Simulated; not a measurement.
Results at the PBE0-D4/def2-TZVP geometry: HOMO–LUMO gap (PBE0/def2-TZVPP) 7.03 eV; size of the dipole moment (PBE/def2-TZVPP) 0.73 D; HOMO energy (ωB97M-V/def2-TZVPP) -10.16 eV.

Each molecule was computed in one conformer, which needn't be the lowest.

Q: Which molecule gave them?
A. `[OH][GeH]([PH2])[Br]`
B. `O[SiH](F)[SiH2]Cl`
C. `O[SiH2][SiH](F)Cl`
D. `BCN[SiH2]C`

A: C. The others give `O[SiH](F)[SiH2]Cl`: 7.17, 1.13, -10.27; `BCN[SiH2]C`: 5.30, 0.53, -9.04; `[OH][GeH]([PH2])[Br]`: 7.23, 1.96, -10.03.

Wall-clock times of runs on species here: PBE0-D4/def2-TZVP vibrational analysis (2 runs), 95 s to 2.9 min each. They ran on 4 threads of Arm Neoverse V1 (where recorded). Some shared hosts; development build.
